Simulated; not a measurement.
In I, 49 electrons, occupied as [Kr] 4d10 5s2 5p1 (the NIST ground configuration).

Calculated with a radial shooting solver on a logarithmic mesh with Libxc functionals: scalar-relativistic Kohn-Sham, B86b exchange with PBE correlation, spin-unpolarised, spherical densities, point nucleus.

Energy parts (Ry):
| part | energy |
|---|---|
| total | -11764.65264 |
| kinetic | 12262.62201 |
| electron-nucleus | -28444.84313 |
| Hartree | 4737.95456 |
| exchange-correlation | -320.38608 |

Orbitals (lengths in bohr, moments of r in powers of bohr; r(90%) holds 90 % of the orbital's charge):
| orbital | occ. | eigenvalue (Ry) | r(90%) | <1/r> |
|---|---|---|---|---|
| 1s | 2 | -2040.161 | 0.0534 | 51.86 |
| 2s | 2 | -305.4684 | 0.199 | 11.82 |
| 2p | 6 | -274.1646 | 0.183 | 11.38 |
| 3s | 2 | -57.96850 | 0.513 | 4.182 |
| 3p | 6 | -47.71755 | 0.522 | 3.982 |
| 3d | 10 | -31.80672 | 0.512 | 3.753 |
| 4s | 2 | -8.79725 | 1.23 | 1.633 |
| 4p | 6 | -5.74416 | 1.36 | 1.476 |
| 4d | 10 | -1.36951 | 1.86 | 1.137 |
| 5s | 2 | -0.60511 | 3.92 | 0.4930 |
| 5p | 1 | -0.18623 | 5.85 | 0.3446 |

The highest occupied level is 5p at -2.534 eV. The density falls to 0.001 e/bohr^3 at r = 4.63 bohr. For comparison, the ionisation energy in NIST's Atomic Spectra Database is 5.786 eV (measured). In exact Kohn-Sham theory the highest level is minus the ionisation energy, but local and semilocal functionals leave it too shallow, through self-interaction and a potential that decays too fast; potentials with the right tail come closer. Summed over all electrons, <r^2> = 58.96 bohr^2, which gives a Langevin (diamagnetic) susceptibility term of -46.7 x 10^-6 cm^3/mol.

Beside tabulated values, note that spin-unpolarised runs miss the spin-polarisation part of the exchange energy of open shells.

The run behind this took 0.12 s of wall time on one thread (processor not recorded).
